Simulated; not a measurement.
C3+, configuration [He] 3d1 (not the ground configuration). Method: scalar-relativistic Kohn-Sham, SCAN, spin-polarised, spherical densities, finite nucleus; open shells are filled with parallel spins first; meta-GGA in the generalised Kohn-Sham scheme; Fermi nuclear charge, rms radius 2.4702 fm; computed with a radial shooting solver on a logarithmic mesh with Libxc functionals.

Unscreened Slater integrals over Kohn-Sham orbitals (hartree). They are taken over the spin-up orbitals.

integral       value
F0(3d,3d)    0.33862
F2(3d,3d)    0.17909
F4(3d,3d)    0.11689
F0(3d,1s)    0.43667
G2(3d,1s)  0.0012400
F0(1s,1s)     3.5274

Derived for the open shells (J is the average intra-shell exchange parameter used in DFT+U). 3d: Racah B = F2/49 - 5 F4/441 = 0.002330 hartree, C = 35 F4/441 = 0.009277 hartree, C/B = 3.98, F4/F2 = 0.653, J = (F2 + F4)/14 = 0.02114 hartree.

Timing: the run behind this needed 0.39 s (wall time) on one thread (processor not recorded).
